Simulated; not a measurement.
Pa37+, configuration [Kr] 4d10 4f8 (the NIST ground configuration). Method: scalar-relativistic Kohn-Sham, SCAN, spin-polarised, spherical densities, finite nucleus; open shells are filled with parallel spins first (spin-orbit coupling, left out, can overturn this in heavy ions); meta-GGA in the generalised Kohn-Sham scheme; Fermi nuclear charge, rms radius 5.6995 fm; computed with a radial shooting solver on a logarithmic mesh with Libxc functionals.

Unscreened Slater integrals over Kohn-Sham orbitals (cm^-1). They are taken over the spin-up orbitals.

\begin{tabular}{lr}
integral & value \\ \hline
F0(4f,4f) & 614630 \\
F2(4f,4f) & 325910 \\
F4(4f,4f) & 212770 \\
F6(4f,4f) & 155700 \\
F0(4f,4d) & 590100 \\
F2(4f,4d) & 295010 \\
F4(4f,4d) & 191810 \\
G1(4f,4d) & 309010 \\
G3(4f,4d) & 211220 \\
G5(4f,4d) & 154600 \\
F0(4f,4p) & 594790 \\
F2(4f,4p) & 301640 \\
G2(4f,4p) & 244540 \\
G4(4f,4p) & 178080 \\
F0(4d,4d) & 577490 \\
F2(4d,4d) & 294980 \\
F4(4d,4d) & 200320 \\
F0(4d,4p) & 581150 \\
F2(4d,4p) & 298640 \\
G1(4d,4p) & 373940 \\
G3(4d,4p) & 238450 \\
F0(4p,4p) & 586260 \\
F2(4p,4p) & 306030 \\
\end{tabular}

Derived for the open shells (J is the average intra-shell exchange parameter used in DFT+U). 4f: F4/F2 = 0.653, F6/F2 = 0.478, J = (286 F2 + 195 F4 + 250 F6)/6435 = 26980 cm^-1.

The run behind this took 0.21 s on one thread (processor not recorded).
